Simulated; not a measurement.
Candidate structures and what became of them. [W(O)2F2]+. Multiplicity 2 throughout.

Atoms are numbered as in this geometry, which each start damages in one way:

```xyz
5

W      0.0937    -0.0213     0.0312
O      1.3510    -0.3937    -1.0257
O      0.5393    -0.0368     1.6552
F     -0.6538     1.5947    -0.4101
F     -1.3303    -1.1429    -0.2506
```
Charge +1, spin multiplicity 2.

The numbers are results of PBE0-D3(BJ)/def2-TZVP with def2 ECPs, unrestricted, not measurements.

|  | start | first stationary point | final structure | point group | ΔE (kcal/mol) |
|---|---|---|---|---|---|
| A | all coordinates scaled by 1.25 | minimum | same bonds | C2v | 0.0 |
| B | bond W1-F4 stretched by 0.9 A | minimum | same bonds | C2v | 0.0 |
| C | all coordinates scaled by 0.88 | minimum | same bonds | C2v | 0.0 |
| D | positions of W1 and O3 exchanged | minimum | same bonds | C2v | 0.0 |

ΔE is the electronic energy of the final structure above the lowest one found. Bonds are judged by distance (1.2 times the sum of covalent radii, 1.32 for bridging hydrogen, 1.5 where pieces are held stiffly; atoms across a flat four-ring of two O, N, S or halogen bridges, and doubly bridged s-block atoms, are not joined). These are local relaxations, not a global search.
Spin–orbit coupling is left out, which matters for heavy atoms. The multiplicity was held at 2; other spin states were not compared, and one may lie lower.
